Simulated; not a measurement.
All-electron atom: Br IV in [Ar] 3d10 4s2 4p2 (the NIST ground configuration). All-electron calculation, scalar-relativistic Kohn-Sham, LDA (Slater exchange, Perdew-Wang correlation), spin-polarised, spherical densities, finite nucleus; open shells are filled with parallel spins first; Fermi nuclear charge, rms radius 4.1629 fm. Program: a radial shooting solver on a logarithmic mesh with Libxc functionals.

Unscreened Slater integrals over Kohn-Sham orbitals (cm^-1). They are taken over the spin-up orbitals. Empty in this configuration: 4d.

| integral | value |
|---|---|
| F0(4p,4p) | 112610 |
| F2(4p,4p) | 59864 |
| F0(4p,4s) | 119400 |
| G1(4p,4s) | 80622 |
| F0(4p,3d) | 145140 |
| F2(4p,3d) | 32344 |
| G1(4p,3d) | 11283 |
| G3(4p,3d) | 10424 |
| F0(4p,3p) | 145710 |
| F2(4p,3p) | 30921 |
| G0(4p,3p) | 7946.4 |
| G2(4p,3p) | 9250.0 |
| F0(4p,4d) | 92962 |
| F2(4p,4d) | 45077 |
| G1(4p,4d) | 54048 |
| G3(4p,4d) | 33170 |
| F0(4s,4s) | 127890 |
| F0(4s,3d) | 162090 |
| G2(4s,3d) | 14828 |
| F0(4s,3p) | 162850 |
| G1(4s,3p) | 11799 |
| F0(4s,4d) | 96304 |
| G2(4s,4d) | 36092 |
| F0(3d,3d) | 342190 |
| F2(3d,3d) | 163430 |
| F4(3d,3d) | 102720 |
| F0(3d,3p) | 344840 |
| F2(3d,3p) | 165250 |
| G1(3d,3p) | 199730 |
| G3(3d,3p) | 123770 |
| F0(3d,4d) | 109010 |
| F2(3d,4d) | 17633 |
| F4(3d,4d) | 7447.2 |
| G0(3d,4d) | 6543.3 |
| G2(3d,4d) | 6776.2 |
| G4(3d,4d) | 4948.3 |
| F0(3p,3p) | 350970 |
| F2(3p,3p) | 175770 |
| F0(3p,4d) | 109080 |
| F2(3p,4d) | 16243 |
| G1(3p,4d) | 5146.1 |
| G3(3p,4d) | 4312.6 |
| F0(4d,4d) | 81652 |
| F2(4d,4d) | 42608 |
| F4(4d,4d) | 28249 |

Derived for the open shells (J is the average intra-shell exchange parameter used in DFT+U). 4p: J = F2/5 = 11970 cm^-1; in LS coupling 1D lies 6 F2/25 = 14370 cm^-1 above 3P.

Timing: the run behind this needed 0.17 s (wall time) on one thread (processor not recorded).
